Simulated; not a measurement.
All-electron atom: the europium ion Eu3+ in [Xe] 4f(up 4.5, down 1.5) (fractional occupations, a model configuration).

Method: non-relativistic Kohn-Sham, BLYP, spin-polarised, spherical densities, point nucleus; relativity is left out, which matters for an element this heavy; computed with a radial shooting solver on a logarithmic mesh with Libxc functionals.

Energy parts (hartree):
| part | energy |
|---|---|
| total | -10425.3108 |
| kinetic | 10422.5705 |
| electron-nucleus | -24668.2166 |
| Hartree | 4052.9813 |
| exchange-correlation | -232.6460 |

Orbitals (lengths in bohr, moments of r in powers of bohr):
orbital  occ.  eigenvalue (hartree)      <r^4>      <r>
1s up       1             -1675.150  1.517e-06  0.02408
1s down     1             -1675.150  1.517e-06  0.02408
2s up       1             -266.6018  0.0002572   0.1026
2s down     1             -266.6004  0.0002572   0.1026
2p up       3             -253.4805  0.0001642  0.08706
2p down     3             -253.4798  0.0001642  0.08705
3s up       1             -59.35403   0.009675   0.2656
3s down     1             -59.30416   0.009657   0.2655
3p up       3             -53.53751   0.008887   0.2553
3p down     3             -53.49194   0.008868   0.2552
3d up       5             -42.69295   0.006478   0.2270
3d down     5             -42.65985   0.006457   0.2268
4s up       1             -12.52346     0.2378   0.5992
4s down     1             -12.42440     0.2382   0.5994
4p up       3             -10.26583     0.2733   0.6138
4p down     3             -10.16739     0.2741   0.6141
4d up       5              -6.25054     0.3900   0.6509
4d down     5              -6.15364     0.3931   0.6516
4f up     4.5              -1.39371      1.920   0.8344
4f down   1.5              -1.30700      2.160   0.8495
5s up       1              -2.46690      7.611    1.427
5s down     1              -2.42675      7.856    1.437
5p up       3              -1.83967      12.10    1.585
5p down     3              -1.80797      12.58    1.600

The highest occupied level is 4f down at -35.565 eV. The density falls to 0.001 e/bohr^3 at r = 3.32 bohr. The spin density at the nucleus is 0.078 e/bohr^3 (1s 0.001, 2s -0.161, 3s -2.033, 4s 0.524, 5s 1.747). The electron density at the nucleus is 1.779e+05 e/bohr^3. Summed over all electrons, <r^2> = 36.73 bohr^2, which gives a Langevin (diamagnetic) susceptibility term of -29.1 x 10^-6 cm^3/mol. Virial ratio -V/T = 2.00026.

Time and hardware: the calculation behind this needed 0.29 s of wall time on one thread (processor not recorded).
